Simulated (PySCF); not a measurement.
Ga(H)2(Me)(NH3) (CH8GaN), SMILES N.[CH3][GaH2] (of its parts, which are bonded in the computed structure), neutral, multiplicity 1.

Geometry optimised at B3LYP-D3(BJ)/def2-SVP. The structure was generated by enumeration; whether it is a known compound was not checked.

Method: PySCF with PBE/def2-TZVPD.

Symmetry labels are those of the subgroup Cs that the program uses (full group Cs).

Computed valence orbital energies around the gap with their symmetry:
```json
[
 {"orbital": "HOMO−7", "symmetry": "A\"", "energy (eV)": "-13.17"},
 {"orbital": "HOMO−6", "symmetry": "A'", "energy (eV)": "-13.16"},
 {"orbital": "HOMO−5", "symmetry": "A'", "energy (eV)": "-10.68"},
 {"orbital": "HOMO−4", "symmetry": "A\"", "energy (eV)": "-8.90"},
 {"orbital": "HOMO−3", "symmetry": "A'", "energy (eV)": "-8.88"},
 {"orbital": "HOMO−2", "symmetry": "A'", "energy (eV)": "-7.83"},
 {"orbital": "HOMO−1", "symmetry": "A\"", "energy (eV)": "-6.06"},
 {"orbital": "HOMO", "symmetry": "A'", "energy (eV)": "-5.91"},
 {"orbital": "LUMO", "symmetry": "A'", "energy (eV)": "-1.28"},
 {"orbital": "LUMO+1", "symmetry": "A'", "energy (eV)": "-0.02"},
 {"orbital": "LUMO+2", "symmetry": "A'", "energy (eV)": "0.48"},
 {"orbital": "LUMO+3", "symmetry": "A\"", "energy (eV)": "0.61"}
]
```
